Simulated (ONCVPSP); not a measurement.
# Scattering properties, ONCV potential for francium

* Element: francium (Fr)
* Generator: ONCVPSP 4.0.1
* Type: optimised norm-conserving Vanderbilt (ONCV)
* Functional: PBE
* Relativity: fully relativistic
* Frozen core: [Xe] 4f14 5d10
* Valence charge: 9
* Reference configuration: 6s2 6p6 7s1
* Partial waves: 6s+7s: rc 3.00 bohr, ncon 5, nbas 9, qcut 3.4 1/bohr, 2 projectors; 6p: rc 3.35 bohr, ncon 3, nbas 8, qcut 5.2 1/bohr, 2 projectors, debl 1.8 Ha; d scattering state at 0.03 Ha: rc 2.85 bohr, ncon 3, nbas 6, qcut 3.6 1/bohr, 2 projectors, debl 2.8 Ha
* Local potential: polynomial inside 2.30 bohr (lpopt 4, dvloc0 0 Ha)
* Core correction: none

Open shells are filled in proportion to 2j + 1.

The phase is arctan(r·R′/R) of the radial function R(r), unwrapped; energies in Ha, scanned from -3 to 5 Ha. A pole is an energy at which the radial function vanishes at the test radius. The pseudo phase is shifted by a multiple of π to meet the all-electron one at the reference energy, and phase errors are pseudo minus all-electron; the curves can meet again beyond the range given. Levels narrower than the energy grid can be missing from the lists of poles. n/a: not evaluated, since a narrow level or a reset projector energy made the automatic matching unsafe.

| channel | radius (bohr) | reference energy (Ha) | poles, all-electron | poles, pseudo | unbroken range about the reference energy with phases within 0.05 rad | phase error 1 Ha above the reference energy (rad) |
| --- | --- | --- | --- | --- | --- | --- |
| s | 3.04 | -0.08 | -0.94, 1.90 | -0.94, 1.86, 3.57 | below 2.6 | -0.001 |
| p3/2 | 3.41 | -0.40 | -0.24, 2.00 | -0.24, 2.00, 4.43 | below 3.0 | -0.008 |
| p1/2 | 3.41 | -0.57 | -0.48, 1.68, 4.99 | -0.48, 1.67, 4.33 | below 2.7 | -0.007 |
| d5/2 | 2.90 | 0.03 | 1.10, 4.73 | 1.09, 4.41 | n/a | n/a |
| d3/2 | 2.90 | 0.03 | 1.02, 4.60 | 1.01, 4.36 | n/a | n/a |

Phases in the p3/2 channel:

```csv
E (Ha),all-electron,pseudo
-2.98,1.426,1.426
-2.76,1.419,1.419
-2.54,1.410,1.410
-2.32,1.400,1.400
-2.10,1.388,1.388
-1.88,1.373,1.372
-1.66,1.353,1.352
-1.44,1.325,1.325
-1.22,1.284,1.283
-1.00,1.210,1.210
-0.78,1.027,1.026
-0.56,-0.092,-0.093
-0.34,-1.432,-1.432
-0.12,-1.671,-1.671
0.10,-1.822,-1.822
0.32,-2.044,-2.046
0.54,-2.684,-2.690
0.76,-3.914,-3.917
0.98,-4.358,-4.358
1.20,-4.516,-4.516
1.42,-4.597,-4.597
1.64,-4.650,-4.650
1.86,-4.690,-4.690
2.08,-4.724,-4.725
2.30,-4.757,-4.760
2.52,-4.794,-4.800
2.74,-4.843,-4.857
2.96,-4.919,-4.966
3.18,-5.085,-5.338
3.40,-5.727,-7.076
3.62,-7.179,-7.594
3.84,-7.552,-7.722
4.06,-7.672,-7.785
4.28,-7.731,-7.828
4.50,-7.768,-7.867
4.72,-7.795,-7.914
4.94,-7.815,-7.993
```

The ONCVPSP run behind this took 7.1 s of wall time on one thread (processor not recorded).
